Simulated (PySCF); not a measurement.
# Po(3+) (polonium, charge +3) across methods

[Xe] 4f14 5d10 6s2 6p1, 2P determinant. All numbers are calculated (PySCF 2.14, scalar relativity through the core potential, in def2-QZVPPD with the def2 core potential (60 electrons)).

```tsv
method	E (hartree)	mean ε 6s α (eV)	mean ε 6s β (eV)	mean ε 6p α (eV)	Σ⟨r²⟩ (bohr²)	⟨S²⟩
r2SCAN0	-235.9139	-45.628	-44.304	-31.929	37.52	0.753
r2SCAN	-235.9699	-44.235	-43.199	-30.792	37.49	0.752
PBEsol	-235.6564	-43.992	-43.210	-30.456	37.55	0.751
PBE0	-235.8716	-45.322	-44.176	-31.645	37.56	0.751
M06-2X	-235.7566	-47.127	-45.238	-33.082	37.50	0.753
PBE	-235.8923	-43.873	-43.112	-30.422	37.57	0.751
wB97X-V	-235.8498	-47.814	-46.674	-33.883	37.55	0.751
LDA	-235.5398	-44.281	-43.632	-30.571	37.61	0.750
UHF	-234.87724	-48.536	-46.123	-34.546	37.84	0.755
```

Energies and moments cover only the electrons outside the core potential. Spin-orbit coupling, absent here, splits the open shell strongly.
